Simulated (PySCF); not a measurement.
BaF2, charge +1, doublet, geometry from GFN2-xTB (such geometries of metal compounds can be far from the true shape) (a state made from the parent by changing its charge; the spin is typed, not shown lowest) (core potentials on Ba).

Here is a job for PySCF.
```python
from pyscf import gto, scf, dft

mol = gto.M(
    atom='''
Ba    0.24590841    0.26552384    0.24588166
F    -0.97404067    0.32198571   -1.79572242
F    -0.55605609   -1.97413404    0.26579212
''',
    basis='def2-svp',
    ecp={'Ba': 'def2-svp'},
    charge=1,
    spin=1,
    verbose=4,
)

mf = dft.UKS(mol)
mf.xc = 'b3lyp'
mf.kernel()
```

### Question
What <S^2> does B3LYP/def2-SVP (PySCF) give?

### Answer
0.763

### Question
Predict the Mulliken (on the basis functions themselves) charges in atom order from B3LYP/def2-SVP.

### Answer
Ba1 1.48, F2 -0.24, F3 -0.24

### Question
Predict the nuclear repulsion energy from B3LYP/def2-SVP.

### Answer
53.8037 Eh

### Question
Estimate the total energy that B3LYP/def2-SVP returns for this input.

### Answer
-224.767677 Ha

### Question
What HOMO energy does B3LYP/def2-SVP give?

### Answer
-13.80 eV

### Question
Predict the number of basis functions from B3LYP/def2-SVP.

### Answer
51

These values belong to the state on which the SCF converged, which isn't shown to be the lowest.
